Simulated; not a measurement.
Species: At2+. Configuration: [Hg] 6p3 (the NIST ground configuration).

Method: non-relativistic Kohn-Sham, exchange-only B88, spin-polarised, spherical densities, point nucleus; open shells are filled with parallel spins first (spin-orbit coupling, left out, can overturn this in heavy ions); relativity is left out, which matters for an element this heavy; computed with a radial shooting solver on a logarithmic mesh with Libxc functionals.

Energy parts (Ry):
| part | energy |
|---|---|
| total | -42532.0257 |
| kinetic | 42532.0257 |
| electron-nucleus | -101017.0974 |
| Hartree | 16712.7589 |
| exchange | -759.7128 |

Orbitals (lengths in bohr, moments of r in powers of bohr; r(max) is where P^2 peaks):
orbital  occ.  eigenvalue (Ry)      <r^2>       <r^4>      <r>   r(max)
1s up       1        -6260.652  0.0004233   4.513e-07  0.01780  0.01182
1s down     1        -6260.647  0.0004233   4.513e-07  0.01780  0.01182
2s up       1        -1065.538   0.006544  0.00007165  0.07474  0.06409
2s down     1        -1065.537   0.006544  0.00007165  0.07474  0.06409
2p up       3        -1027.735   0.004816  0.00004463  0.06309  0.04965
2p down     3        -1027.732   0.004816  0.00004463  0.06309  0.04965
3s up       1        -259.4713    0.03999    0.002372   0.1874   0.1742
3s down     1        -259.4689    0.03999    0.002372   0.1874   0.1742
3p up       3        -241.3196    0.03664    0.002077   0.1781   0.1635
3p down     3        -241.3165    0.03664    0.002077   0.1781   0.1635
3d up       5        -207.4117    0.02797    0.001354   0.1549   0.1279
3d down     5        -207.4088    0.02797    0.001354   0.1549   0.1279
4s up       1        -60.96299     0.1860     0.04939   0.4066   0.3844
4s down     1        -60.95794     0.1860     0.04938   0.4066   0.3844
4p up       3        -52.86663     0.1887     0.05202   0.4081   0.3822
4p down     3        -52.86118     0.1887     0.05201   0.4081   0.3822
4d up       5        -37.86349     0.1928     0.05768   0.4093   0.3717
4d down     5        -37.85775     0.1927     0.05766   0.4093   0.3717
4f up       7        -17.36681     0.1983     0.07305   0.4096   0.3233
4f down     7        -17.36069     0.1982     0.07299   0.4095   0.3233
5s up       1        -12.17860     0.8666       1.068   0.8804   0.8204
5s down     1        -12.16361     0.8655       1.064   0.8800   0.8206
5p up       3         -9.32118     0.9812       1.405   0.9343   0.8563
5p down     3         -9.30452     0.9779       1.390   0.9330   0.8565
5d up       5         -4.55271      1.405       3.142    1.108   0.9598
5d down     5         -4.52009      1.379       2.994    1.099   0.9591
6s up       1         -2.35374      4.994       35.98    2.116    1.909
6s down     1         -2.15608      4.932       35.72    2.098    1.877
6p up       3         -1.68688      6.587       63.94    2.425    2.155
6p down     0         -1.47763      6.753       69.39    2.446    2.130

The highest occupied level is 6p up at -22.951 eV. Spin moment in Bohr magnetons: 3. Virial ratio -V/T = 2.00000. The spin density at the nucleus is -2.437 e/bohr^3 (1s -0.163, 2s 0.028, 3s 0.046, 4s -0.013, 5s 0.009, 6s -2.344). Summed over all electrons, <r^2> = 58.05 bohr^2, which gives a Langevin (diamagnetic) susceptibility term of -46 x 10^-6 cm^3/mol. The density falls to 0.001 e/bohr^3 at r = 4.14 bohr.

Run time: the calculation behind this took 0.43 s on one thread (processor not recorded).
